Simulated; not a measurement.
The same ligand exchange along the group B, Ga, In.

Calculated with an electronic-structure code (gas phase, PBE0-D4/def2-TZVP geometries, no zero-point term in ΔE). CCSD(T)/CBS adds triple-zeta CCSD(T) − MP2 to the extrapolated MP2 energy (def2 sets, frozen cores). This one scheme is used for every species. def2 core potentials past Kr. For Br, Ga, In outer-core shells are correlated without core-valence functions, which leaves a few kJ/mol of doubt a bond. Scalar relativity is left out up to krypton. Each species was taken in one conformer, which may not be the lowest.

Order these by ΔE at CCSD(T)/CBS, lowest first. (An estimate is asked.)
A. `O[CH2][GaH][OH]` + HBr → `O[CH2][GaH][Br]` + H₂O
B. `OBCO` + HBr → `OCBBr` + H₂O
C. `O[CH2][InH][OH]` + HBr → `O[CH2][InH][Br]` + H₂O

C (-26.3 kcal/mol), A (-19.5 kcal/mol), B (+11.3 kcal/mol).

Largest T1 diagnostic: 0.015, for `O[CH2][InH][OH]`.

Wall-clock times of runs on species here: PBE0-D4/def2-TZVP vibrational analysis (8 runs), 0.8 s to 2.4 min each. They ran on 2 to 4 threads of various AMD EPYC and Arm Neoverse processors (where recorded). Some shared hosts; development build.
